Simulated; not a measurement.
A set of 12 reactions (ligand exchange), with CCSD(T)/CBS values in kJ/mol:

```
                                                                    reaction      ΔE
                                       `O=COB(O)S` + H₂S → `OB(S)S` + `O=CO`    44.5
                                  `C=C[SiH2]BN` + HCl → `NB[SiH2]Cl` + `C=C`   -97.8
   `B[SiH2][CH2][AlH][CH3]` + `[SiH3]S` → `[CH3][AlH][S][SiH3]` + `B[SiH2]C`  -119.0
              `C[O][Al]([OH])[SiH3]` + NH₃ → `[NH2][Al]([OH])[SiH3]` + CH₃OH    45.3
   `[CH3][Ga]([CH3])[C]#N` + `O[SiH3]` → `[CH3][Ga]([CH3])[O][SiH3]` + `C#N`   -31.9
                      `C[B]([SiH3])[SnH3]` + HCl → `CB([SiH3])Cl` + `[SnH4]`   -96.6
                                            `BI` + `[AsH3]` → `B[AsH2]` + HI    51.2
`O[SiH2][SiH]([SiH3])S` + `NC[SiH2]S` → `NC[SiH2]S[SiH3]` + `O[SiH2][SiH2]S`   -55.1
                             `C[CH2][Zn][SH]` + HCl → `C[CH2][Zn][Cl]` + H₂S   -46.9
                  `ClB(Cl)[SeH]` + `OCC(F)(F)F` → `FC(F)(F)COB(Cl)Cl` + H₂Se   -57.6
                               `C[Si](C)(F)BF` + NH₃ → `C[Si](C)(N)F` + `BF`  -108.0
                   `O[SiH2]SC[SiH3]` + `N=CF` → `F/C=N/[SiH3]` + `CS[SiH2]O`   -57.5
```

Computed with an electronic-structure code on PBE0-D4/def2-TZVP structures; ΔE is electronic, products minus reactants. CCSD(T)/CBS adds triple-zeta CCSD(T) − MP2 to the extrapolated MP2 energy (def2 sets, frozen cores). This one scheme is used for every species. DFT in def2-TZVPP. B3LYP here is the variant with VWN-RPA as its local correlation; programs differ in this. Elements past krypton have def2 core potentials. For As, Ga, I, Se, Sn outer-core shells are correlated without core-valence functions, which leaves a few kJ/mol of doubt a bond. Scalar relativity is left out up to krypton. Each species was taken in one conformer, which may not be the lowest.

Task: Give the mean, mean absolute and largest difference (level minus CCSD(T)/CBS, kJ/mol) for: r2SCAN-D4, PBE0-D4, B3LYP-D4, ωB97X-V, PBE, SCS-MP2/def2-TZVPP, CCSD/def2-TZVPP, CCSD(T)/def2-TZVPP, HF/def2-QZVPP, MP2/def2-QZVPP, SCS-MP2/def2-QZVPP, HF/CBS(def2), MP2/CBS(def2), CCSD/CBS(def2). (Estimate.)

Result: the program gave:
```json
{"level": "r2SCAN-D4", "mean": "-1.9", "mean absolute": "2.5", "largest": "-11.8"}
{"level": "PBE0-D4", "mean": "0.7", "mean absolute": "3.7", "largest": "8.9"}
{"level": "B3LYP-D4", "mean": "-1.7", "mean absolute": "2.8", "largest": "-9.3"}
{"level": "ωB97X-V", "mean": "-1.8", "mean absolute": "3.1", "largest": "-12.2"}
{"level": "PBE", "mean": "1.7", "mean absolute": "6.3", "largest": "17.2"}
{"level": "SCS-MP2/def2-TZVPP", "mean": "-2.4", "mean absolute": "3.3", "largest": "-9.2"}
{"level": "CCSD/def2-TZVPP", "mean": "-0.7", "mean absolute": "2.7", "largest": "-7.3"}
{"level": "CCSD(T)/def2-TZVPP", "mean": "0.2", "mean absolute": "2.1", "largest": "-5.3"}
{"level": "HF/def2-QZVPP", "mean": "-8.8", "mean absolute": "12.3", "largest": "-21.5"}
{"level": "MP2/def2-QZVPP", "mean": "-1.8", "mean absolute": "3.6", "largest": "-8.6"}
{"level": "SCS-MP2/def2-QZVPP", "mean": "-2.7", "mean absolute": "3.5", "largest": "-7.3"}
{"level": "HF/CBS(def2)", "mean": "-8.8", "mean absolute": "12.3", "largest": "-21.5"}
{"level": "MP2/CBS(def2)", "mean": "-1.8", "mean absolute": "4.0", "largest": "-8.3"}
{"level": "CCSD/CBS(def2)", "mean": "-0.9", "mean absolute": "1.5", "largest": "-2.5"}
```

The largest T1 diagnostic in the set is 0.016, for `O=CO` (customary mark 0.02).

CCSD(T)/CBS is a level of theory with its own doubt, and the functionals carry their triple-zeta basis error, so these figures describe this set and don't rank the functionals.

Wall-clock times of runs on species here (2 to 15 atoms): PBE0-D4/def2-TZVPP single point (44 runs), 0.2 to 12 s each on 2 to 4 threads, plus one NVIDIA H100 GPU for 4 of the runs; r2SCAN-D4/def2-TZVPP single point (44 runs), 0.45 to 11 s each on 2 to 4 threads, plus one NVIDIA H100 GPU for 4 of the runs; wB97X-V/def2-TZVPP single point (44 runs), 0.45 to 16 s each on 2 to 4 threads, plus one NVIDIA H100 GPU for 4 of the runs; CCSD(T)/def2-TZVPP single point (42 runs), 0.25 s to 20 min each on 2 to 4 threads, plus one NVIDIA H100 GPU for 6 of the runs; MP2/def2-QZVPP single point (27 runs), 4.3 to 58 s each on 2 to 4 threads, plus one NVIDIA H100 GPU for 5 of the runs; PBE0-D4/def2-TZVP vibrational analysis (34 runs), 1.5 s to 7.9 min each on 2 to 4 threads, plus one NVIDIA H100 GPU for 3 of the runs. They ran on various AMD EPYC, Arm Neoverse and Intel Xeon processors (where recorded). Some hosts and some GPUs were shared, so the times are rough. The program was a development build.
